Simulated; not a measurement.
Relaxation of [AlH3]+ (intended: bonds Al1–H2, Al1–H3, Al1–H4; every atom displaced at random, sigma 0.10 A). Method: Hartree-Fock/def2-TZVP, unrestricted.

Input:
```yaml
crystal:
  periodic: [false, false, false]
  atoms:
    - { symbol: Al, position_ang: [0.0416, 0.0044, -0.0197] }
    - { symbol: H, position_ang: [0.6576, -0.4508, 1.3116] }
    - { symbol: H, position_ang: [-0.2264, 1.3955, -0.2525] }
    - { symbol: H, position_ang: [-0.4728, -0.9492, -1.0394] }
basis:
  gaussian: { orbitals: def2-TZVP }
hamiltonian:
  xc: hf
total_charge: 1
magnetization:
  spin_polarized: true
  initial_magnetization: 1
relax:
  f_tol: 0.004
  max_steps: 150
  escape_saddle: false
```

Output:

```
[...]
integrals: 0.01 GiB planned
449 factors; their error is unknown
mean field: 0.08 GiB planned
mean field evaluation 1: about -6617.6385 eV, gradient 8.5e0 eV
mean field evaluation 2: about -6618.4066 eV, gradient 3.0e0 eV
mean field evaluation 4: about -6618.5882 eV, gradient 4.5e-1 eV
mean field evaluation 8: about -6618.5951 eV, gradient 1.2e-1 eV
mean field evaluation 16: about -6618.6631 eV, gradient 1.0e-1 eV
mean field evaluation 32: about -6618.6298 eV, gradient 3.0e-1 eV
mean field evaluation 64: about -6618.3776 eV, gradient 2.7e0 eV
mean field evaluation 96: about -6618.5740 eV, gradient 9.3e-2 eV
mean field -6618.67361382 eV, -243.2317690099 hartree, gradient 1.2e-5 eV, S^2 0.771825; 2 other end points of the search recorded, 0 dependent functions left out
the calculation of the forces begins
reference -6618.67361382 eV, -243.2317690099 hartree; 8, 7 occupied and 47, 48 virtual orbitals, 449 factors
relax step   1: F+E_penalty+E_count = -6618.67361382 eV  Δ(F+E_penalty+E_count) = +0.000e0 eV  max|allowed force component| = 3.311e0 eV/Å  Δτ_max = 0.0000 Å  (187 SCF iters, accepted)
these checks for a lower state are left out or cut short: starts, cluster_reference, orbital_swaps, neighbouring_geometries, increment
integrals: 0.01 GiB planned
449 factors; their error is unknown
mean field: 0.08 GiB planned
mean field evaluation 128: about -6618.4047 eV, gradient 5.2e0 eV
mean field -6619.72564760 eV, -243.2704305381 hartree, gradient 5.8e-5 eV, S^2 0.762384; 1 other end points of the search recorded, 0 dependent functions left out
the calculation of the forces begins
reference -6619.72564760 eV, -243.2704305381 hartree; 8, 7 occupied and 47, 48 virtual orbitals, 449 factors
relax step   2: F+E_penalty+E_count = -6619.72564760 eV  Δ(F+E_penalty+E_count) = -1.052e0 eV  max|allowed force component| = 2.283e0 eV/Å  Δτ_max = 0.1991 Å  (48 SCF iters, accepted)
these checks for a lower state are left out or cut short: starts, cluster_reference, orbital_swaps, neighbouring_geometries, increment
integrals: 0.01 GiB planned
449 factors; their error is unknown
mean field: 0.08 GiB planned
mean field -6620.15397137 eV, -243.2861711463 hartree, gradient 6.0e-5 eV, S^2 0.755062; 0 other end points of the search recorded, 0 dependent functions left out
the calculation of the forces begins
reference -6620.15397137 eV, -243.2861711463 hartree; 8, 7 occupied and 47, 48 virtual orbitals, 449 factors
relax step   3: F+E_penalty+E_count = -6620.15397137 eV  Δ(F+E_penalty+E_count) = -4.283e-1 eV  max|allowed force component| = 7.458e-1 eV/Å  Δτ_max = 0.1947 Å  (34 SCF iters, accepted)
these checks for a lower state are left out or cut short: starts, cluster_reference, orbital_swaps, neighbouring_geometries, increment
integrals: 0.01 GiB planned
449 factors; their error is unknown
mean field: 0.08 GiB planned
mean field -6620.23407242 eV, -243.2891148055 hartree, gradient 1.4e-5 eV, S^2 0.752272; 0 other end points of the search recorded, 0 dependent functions left out
the calculation of the forces begins
reference -6620.23407242 eV, -243.2891148055 hartree; 8, 7 occupied and 47, 48 virtual orbitals, 449 factors
relax step   4: F+E_penalty+E_count = -6620.23407242 eV  Δ(F+E_penalty+E_count) = -8.010e-2 eV  max|allowed force component| = 3.045e-1 eV/Å  Δτ_max = 0.1102 Å  (32 SCF iters, accepted)
these checks for a lower state are left out or cut short: starts, cluster_reference, orbital_swaps, neighbouring_geometries, increment
integrals: 0.01 GiB planned
449 factors; their error is unknown
mean field: 0.08 GiB planned
mean field -6620.24481555 eV, -243.2895096082 hartree, gradient 5.4e-5 eV, S^2 0.751701; 0 other end points of the search recorded, 0 dependent functions left out
the calculation of the forces begins
reference -6620.24481555 eV, -243.2895096082 hartree; 8, 7 occupied and 47, 48 virtual orbitals, 449 factors
relax step   5: F+E_penalty+E_count = -6620.24481555 eV  Δ(F+E_penalty+E_count) = -1.074e-2 eV  max|allowed force component| = 7.468e-2 eV/Å  Δτ_max = 0.0397 Å  (29 SCF iters, accepted)
these checks for a lower state are left out or cut short: starts, cluster_reference, orbital_swaps, neighbouring_geometries, increment
integrals: 0.01 GiB planned
449 factors; their error is unknown
mean field: 0.08 GiB planned
mean field -6620.24603433 eV, -243.2895543977 hartree, gradient 5.7e-5 eV, S^2 0.751464; 0 other end points of the search recorded, 0 dependent functions left out
the calculation of the forces begins
reference -6620.24603433 eV, -243.2895543977 hartree; 8, 7 occupied and 47, 48 virtual orbitals, 449 factors
relax step   6: F+E_penalty+E_count = -6620.24603433 eV  Δ(F+E_penalty+E_count) = -1.219e-3 eV  max|allowed force component| = 2.443e-2 eV/Å  Δτ_max = 0.0192 Å  (28 SCF iters, accepted)
these checks for a lower state are left out or cut short: starts, cluster_reference, orbital_swaps, neighbouring_geometries, increment
integrals: 0.01 GiB planned
449 factors; their error is unknown
mean field: 0.08 GiB planned
mean field -6620.24622101 eV, -243.2895612581 hartree, gradient 5.6e-5 eV, S^2 0.751378; 0 other end points of the search recorded, 0 dependent functions left out
the calculation of the forces begins
reference -6620.24622101 eV, -243.2895612581 hartree; 8, 7 occupied and 47, 48 virtual orbitals, 449 factors
relax step   7: F+E_penalty+E_count = -6620.24622101 eV  Δ(F+E_penalty+E_count) = -1.867e-4 eV  max|allowed force component| = 1.691e-2 eV/Å  Δτ_max = 0.0105 Å  (28 SCF iters, accepted)
these checks for a lower state are left out or cut short: starts, cluster_reference, orbital_swaps, neighbouring_geometries, increment
integrals: 0.01 GiB planned
449 factors; their error is unknown
mean field: 0.08 GiB planned
mean field evaluation 160: about -6620.2462 eV, gradient 5.8e-2 eV
mean field -6620.24626488 eV, -243.2895628703 hartree, gradient 5.1e-5 eV, S^2 0.751373; 0 other end points of the search recorded, 0 dependent functions left out
the calculation of the forces begins
reference -6620.24626488 eV, -243.2895628703 hartree; 8, 7 occupied and 47, 48 virtual orbitals, 449 factors
relax step   8: F+E_penalty+E_count = -6620.24626488 eV  Δ(F+E_penalty+E_count) = -4.387e-5 eV  max|allowed force component| = 1.198e-3 eV/Å  Δτ_max = 0.0029 Å  (22 SCF iters, accepted)
integrals: 0.01 GiB planned
449 factors; their error is unknown
mean field: 0.08 GiB planned
mean field -6620.24626488 eV, -243.2895628703 hartree, gradient 5.1e-5 eV, S^2 0.751373; 1 other end points of the search recorded, 0 dependent functions left out
the calculation of the forces begins
reference -6620.24626488 eV, -243.2895628703 hartree; 8, 7 occupied and 47, 48 virtual orbitals, 449 factors
Total energy: -6620.24626488 eV, -243.2895628703 hartree
Atom 0 at    -0.211721     0.153596    -0.417127 Å, force     0.000474    -0.000973     0.000280 eV/Å
Atom 1 at     0.756338    -0.548800     1.490647 Å, force     0.000186     0.000028     0.000421 eV/Å
Atom 2 at    -0.131536     1.651931    -0.073420 Å, force    -0.000356    -0.000253    -0.000490 eV/Å
Atom 3 at    -0.413081    -1.256827    -1.000100 Å, force    -0.000304     0.001198    -0.000211 eV/Å
Dipole moment:     0.071652    -0.052004     0.141369 e Å
```

Vibrations at the relaxed geometry, end of the output:

```
these checks for a lower state are left out or cut short: stability, starts, cluster_reference, orbital_swaps, neighbouring_geometries, increment
integrals: 0.01 GiB planned
449 factors; their error is unknown
mean field: 0.08 GiB planned
mean field -6620.24625588 eV, -243.2895625394 hartree, gradient 1.6e-6 eV, S^2 0.751376; 0 other end points of the search recorded, 0 dependent functions left out
the calculation of the forces begins
reference -6620.24625588 eV, -243.2895625394 hartree; 8, 7 occupied and 47, 48 virtual orbitals, 449 factors
Total energy: -6620.24626488 eV, -243.2895628703 hartree
Atom 0 at    -0.211721     0.153596    -0.417127 Å, force     0.000474    -0.000974     0.000278 eV/Å
Atom 1 at     0.756338    -0.548800     1.490647 Å, force     0.000187     0.000028     0.000422 eV/Å
Atom 2 at    -0.131536     1.651931    -0.073420 Å, force    -0.000356    -0.000252    -0.000489 eV/Å
Atom 3 at    -0.413081    -1.256827    -1.000100 Å, force    -0.000305     0.001198    -0.000211 eV/Å
Dipole moment:     0.071652    -0.052004     0.141369 e Å
Vibrations: 337.15 455.20 589.53 641.56 2130.76 2207.54 cm⁻¹, zero-point energy 0.394378 eV
```

Outcome: only Al1–H3 and Al1–H4 remain as ordinary bonds; Al1–H2 (atoms 0 and 1 in the output) has stretched far beyond them, leaving an AlH2 unit with a loosely held H atom (C2v); minimum. <S²> = 0.75. Bonds are judged by distance.
